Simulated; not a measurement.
A search over several starts for the lowest SCF solution of C₂H₄AuNO⁺, that is Au(NCMe)(OH) with one electron fewer at the given spin, in a small basis.

```yaml
crystal:
  periodic: [false, false, false]
  atoms:
    - {symbol: Au, position_ang: [-0.008724, 0.055321, -2.247012]}
    - {symbol: N, position_ang: [-0.027362, 0.079528, -0.286455]}
    - {symbol: C, position_ang: [-0.039048, 0.082176, 0.867393]}
    - {symbol: C, position_ang: [-0.054663, 0.086726, 2.314196]}
    - {symbol: H, position_ang: [-0.594837, 0.972427, 2.679360]}
    - {symbol: H, position_ang: [0.973806, 0.110883, 2.703283]}
    - {symbol: H, position_ang: [-0.557979, -0.816734, 2.688549]}
    - {symbol: O, position_ang: [-0.035410, 0.122542, -4.185985]}
    - {symbol: H, position_ang: [0.344228, -0.692859, -4.533340]}
basis:
  gaussian: {orbitals: def2-SVP}
total_charge: 1
magnetization: {spin_polarized: true, initial_magnetization: 1}
hamiltonian: {xc: pbe0, dispersion: d4}
output: {orbitals: {seedname: orbitals}}
```

```sh
$ dft run in.yaml --threads 2 --pin off --events-out ev --progress --plain --max-ram 4352MiB
```

Output, abridged:

```
Functional definition: PBE0
1099 factors; integrals over basis functions are off by at most 1.2e-3 eV
mean field evaluation 1: about -9337.3079 eV, gradient 5.5e1 eV
mean field evaluation 2: about -9285.9468 eV, gradient 1.1e2 eV
mean field evaluation 4: about -9348.6801 eV, gradient 1.3e1 eV
mean field evaluation 8: about -9349.4481 eV, gradient 1.1e0 eV
mean field evaluation 16: about -9349.7831 eV, gradient 1.0e-1 eV
mean field evaluation 32: about -9350.4030 eV, gradient 2.4e-5 eV
mean field -9350.40299665 eV, -343.6209721961 hartree, gradient 2.4e-5 eV, S^2 0.755410; 2 other end points of the search recorded, 0 dependent functions left out
reference -9350.40303041 eV, -343.6209734367 hartree; 25, 24 occupied and 83, 84 virtual orbitals, 1099 factors
Total energy: -9350.52498047 eV, -343.6254550189 hartree
```

Hardware: 2 threads of Arm Neoverse V1 on a shared host. Wall time 7.5 s.

In the def2 sets Au takes a core potential; there is no spin–orbit coupling.
